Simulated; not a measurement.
Ba+, configuration [Kr] 4d10 5s1.75 5p6 6s1 6p0.25 (fractional occupations, a model configuration). Method: scalar-relativistic Kohn-Sham, r2SCAN, spin-polarised, spherical densities, finite nucleus; open shells are filled with parallel spins first (spin-orbit coupling, left out, can overturn this in heavy ions); meta-GGA in the generalised Kohn-Sham scheme; Fermi nuclear charge, rms radius 4.8378 fm; computed with a radial shooting solver on a logarithmic mesh with Libxc functionals.

X-ray form factor f0, the Fourier transform of the density (f0(0) = 55):

| sin(theta)/lambda (1/angstrom) | f0 (electrons) |
|---|---|
| 0.05 | 53.792 |
| 0.1 | 51.014 |
| 0.15 | 47.803 |
| 0.2 | 44.565 |
| 0.25 | 41.456 |
| 0.3 | 38.607 |
| 0.4 | 33.824 |
| 0.5 | 29.951 |
| 0.6 | 26.651 |
| 0.8 | 21.534 |
| 1 | 18.203 |
| 1.25 | 15.437 |
| 1.5 | 13.149 |
| 2 | 9.187 |

Timing: the run behind this took 0.29 s of wall time on one thread (processor not recorded).
